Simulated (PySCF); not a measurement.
An unknown gives this computed stick spectrum. Computed with TDDFT CAM-B3LYP/def2-SVPD, vertical, gas phase, core orbitals frozen in the response in PySCF. Geometries: GFN2-xTB, one conformer each.

```
state  λ (nm)       f
   S1   204.4   0.024
   S2   189.5  0.0014
   S3   186.4   0.018
   S4   173.6   0.045
   S5   172.9   0.272
   S6   170.9   0.015
   S7   169.4   0.055
   S8   166.2  0.0003
```

Orbital energies (eV): HOMO-3 -10.42, HOMO-2 -10.13, HOMO-1 -8.50, HOMO -7.84, LUMO 1.31, LUMO+1 1.50, LUMO+2 1.95.

**Question.** Which candidate is it? All have the formula C8H10.
A. `CC1=CC[C@@H]2C=C[C@H]12`
B. `C[C@]12C=C[C@H](C=C1)C2`
C. `C1(C=C)CCC=1C=C`
D. `CCC=C1C=CC=C1`

**Answer.** A. Its S1, at 6.06 eV, is the highest among the candidates; the nearest of the others has S1 at 5.08 eV. S1 is HOMO→LUMO (93%). Löwdin shares by element: HOMO carbon 70% or more (atoms not listed hold the other 30%); LUMO carbon 52% or more, hydrogen 5% or more (atoms not listed hold the other 42%). At the same level the other candidates give, for their lowest levels:
- `CCC=C1C=CC=C1`: 341 nm (f 0.012); 237 nm (f 0.556); 196 nm (f 0.000); 195 nm (f 0.001); 180 nm (f 0.028); T1 2.43 eV; HOMO -7.49, LUMO -0.63 eV
- `C[C@]12C=C[C@H](C=C1)C2`: 244 nm (f 0.000); 203 nm (f 0.035); 191 nm (f 0.018); 175 nm (f 0.042); 174 nm (f 0.000); T1 3.48 eV; HOMO -7.72, LUMO 0.73 eV
- `C=CC1=C(C=C)CC1`: 266 nm (f 0.899); 205 nm (f 0.023); 200 nm (f 0.015); 198 nm (f 0.002); 192 nm (f 0.000); T1 2.46 eV; HOMO -7.17, LUMO -0.36 eV
Triplets come from the Tamm–Dancoff approximation.

Timing: 4 timed runs behind this (TDDFT CAM-B3LYP/def2-SVPD; inputs of 18 atoms) needed 54 to 96 s of wall time each, on one thread of Arm Neoverse N1 or Arm Neoverse V1 (where recorded). Some hosts were shared with other jobs, which can slow a run.
